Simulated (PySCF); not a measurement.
Isomers of C8H11P. Computed with PySCF, PBE0-D3(BJ)/def2-SVP geometry optimisation, gas phase. One conformer each; no zero-point energy, no entropy. No frequencies were run at this level. Point groups hold within 0.08 Å.

Question: Order them by energy at this level, lowest first, and give relative energies in kJ/mol.
A. `[CH2:1]=[CH:2][c:3]1[cH:4][pH:5][c:6]([CH3:7])[c:8]1[CH3:9]` with C1–C2–C3–C4 -28°
B. `[CH:1]#[C:2][CH2:3][P:4]1[CH2:5][CH2:6][CH:7]=[C:8]1[CH3:9]` with C2–C3–P4–C5 -165°, C3–P4–C5–C6 82°, P4–C5–C6–C7 20°, C5–C6–C7–C8 -15°, C3–P4–C8–C7 -90°

Answer: A (0.0), B (100.6).

```json
{"SMILES": "C=Cc1c[pH]c(C)c1C", "E (Eh)": "-651.96236", "E rel (kJ/mol)": "0.0", "dipole (D)": "1.21", "point group": "C1", "A, B, C (MHz)": "2165, 1106, 749.4"}
{"SMILES": "C#CCP1CCC=C1C", "E (Eh)": "-651.92405", "E rel (kJ/mol)": "100.6", "dipole (D)": "1.65", "point group": "C1", "A, B, C (MHz)": "2119, 1098, 870.2"}
```

How do the relative energies change in single points at PBE0/pcSseg-1 (no added dispersion term) on the same geometries?

| SMILES | PBE0-D3(BJ)/def2-SVP (kJ/mol) | PBE0/pcSseg-1 (kJ/mol) | shift |
| --- | --- | --- | --- |
| C=Cc1c[pH]c(C)c1C | 0.0 | 0.0 | 0.0 |
| C#CCP1CCC=C1C | 100.6 | 94.5 | -6.1 |

Each column counts from its own lowest isomer. The order is unchanged; the largest shift is 6.1 kJ/mol.

Wall time of the runs with 20 atoms in the input: PBE0/pcSseg-1 NMR shielding (2 runs), 39 to 67 s each; PBE0-D3(BJ)/def2-SVP geometry optimisation (2 runs), 1.7 to 2.9 min each. They ran on one thread of Arm Neoverse V1 or Arm Neoverse V2. This isn't a like-for-like benchmark. The hosts were shared with other jobs, which can slow a run.
